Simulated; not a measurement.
The numbers below are computed, except where a source is named.
All-electron atom: Lv in [Rn] 5f14 6d10 7s2 7p4 (a chosen configuration; the ground configuration is not known). Level of theory: Dirac Kohn-Sham, BLYP, spin-unpolarised, spherical densities, point nucleus; open shells are shared between the two j in proportion to 2j + 1 (a radial shooting solver on a logarithmic mesh with Libxc functionals).

Unscreened Slater integrals over Kohn-Sham orbitals (eV). Large and small components are both included.

integral,value
"F0(7p3/2,7p3/2)",7.2735
"F2(7p3/2,7p3/2)",3.8639
"F0(7p3/2,7p1/2)",8.3878
"G2(7p3/2,7p1/2)",3.4690
"F0(7p3/2,7s1/2)",8.7572
"G1(7p3/2,7s1/2)",3.2497
"F0(7p3/2,6d5/2)",9.1131
"F2(7p3/2,6d5/2)",2.7922
"G1(7p3/2,6d5/2)",1.0453
"G3(7p3/2,6d5/2)",0.86659
"F0(7p1/2,7p1/2)",10.493
"F0(7p1/2,7s1/2)",11.362
"G1(7p1/2,7s1/2)",7.5549
"F0(7p1/2,6d5/2)",12.341
"G3(7p1/2,6d5/2)",2.8482
"F0(7s1/2,7s1/2)",12.543
"F0(7s1/2,6d5/2)",14.035
"G2(7s1/2,6d5/2)",5.0466
"F0(6d5/2,6d5/2)",16.852
"F2(6d5/2,6d5/2)",9.0383
"F4(6d5/2,6d5/2)",6.1137

The calculation behind this needed 0.25 s of wall time on one thread of Arm Neoverse V2. The host was shared, so the time is rough.
